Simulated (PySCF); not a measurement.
CH2I, charge +1, singlet, at a GFN2-xTB geometry of the parent state (a state made from the parent by changing its charge) (core potentials on I); PySCF with DF-PBE/def2-TZVP.

Input for PySCF:
```python
from pyscf import gto, scf, dft

mol = gto.Mole()
mol.atom = '''
    C    -1.762385   -0.018338    0.078812
    I     0.285168    0.003081   -0.007704
    H    -2.280464    0.907456   -0.053396
    H    -2.259136   -0.960742   -0.011142
'''
mol.basis = 'def2-tzvp'
mol.ecp = {'I': 'def2-tzvp'}
mol.charge = 1
mol.spin = 0
mol.verbose = 3
mol.build()

mf = dft.RKS(mol)
mf.xc = 'pbe'
mf = mf.density_fit(auxbasis='def2-universal-jkfit')
mf.kernel()
mf.analyze()
```

Task: Predict the main parts of the log of this PySCF run.

Result: 
```
converged SCF energy = -336.587881387162
**** MO energy ****
MO #1   energy= -10.2445106663545  occ= 2
MO #2   energy= -6.90049215362255  occ= 2
MO #3   energy= -4.96665581119683  occ= 2
MO #4   energy= -4.96350223031012  occ= 2
MO #5   energy= -4.95152315509502  occ= 2
MO #6   energy= -2.10624184698327  occ= 2
MO #7   energy= -2.10536115426054  occ= 2
MO #8   energy= -2.09597994984067  occ= 2
MO #9   energy= -2.09327259628817  occ= 2
MO #10  energy= -2.09088448795478  occ= 2
MO #11  energy= -0.959786505803264 occ= 2
MO #12  energy= -0.841644333975879 occ= 2
MO #13  energy= -0.671672679961775 occ= 2
MO #14  energy= -0.613911492160248 occ= 2
MO #15  energy= -0.534633022391898 occ= 2
MO #16  energy= -0.485369115977862 occ= 2
MO #17  energy= -0.428278422680899 occ= 0
MO #18  energy= -0.303439905714306 occ= 0
MO #19  energy= -0.149535332903897 occ= 0
MO #20  energy= -0.119856779285342 occ= 0
MO #21  energy= -0.0870384166496425 occ= 0
MO #22  energy= -0.0561706596188121 occ= 0
MO #23  energy= -0.0560980219480011 occ= 0
MO #24  energy= -0.0505459773323607 occ= 0

WARN: Weak orthogonality for localized orbitals 2.0872171115118706e-09

WARN: System has nonzero charge 1; the dipole moment is origin-dependent.
Location of origin: [0. 0. 0.]

Dipole moment(X, Y, Z, Debye): -3.25229, -0.03834, -0.05315
```
